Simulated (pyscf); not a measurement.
•H₂C–GaH–F → [H₃C–Ga–F]•, a hydrogen shift (doublet surface; Ga–H broken, C–H formed). Structures and frequencies: ωB97X-D3(BJ)/def2-SVP in PySCF. Energies in kcal/mol from the reactant's lowest minimum found.

Small-basis levels: PySCF, no dispersion term, spherical d functions. AM1 to PM7: differences of heats of formation from MOPAC. Open shells are spin-unrestricted. 

```
level                                barrier  reaction energy
--------------------------------  ----------  ---------------
SVWN5/6-31G*+LANL2DZ                    30.4            -32.3
B3LYP/STO-3G                      (withheld)            -28.4
B3LYP/LANL2DZ                     (withheld)            -23.6
B3LYP/6-311+G**+LANL2DZ                 40.7            -23.5
PBE/def2-SVP                            35.2            -26.7
AM1                                     -1.6            -50.4
PM7                                     60.1             -0.5
```

Question: Some entries are withheld; supply them.

Answer: 
- B3LYP/STO-3G, barrier: 38.4
- B3LYP/LANL2DZ, barrier: 41.7

Over these levels the barrier runs from -1.6 (AM1) to 60.1 kcal/mol (PM7). At AM1 this geometry lies under one side, so the entry may be no barrier of that level: it is a single point on another level's saddle. One saddle was located; it need not be the lowest between these sides. In the def2 sets elements up to Kr have no core potential.
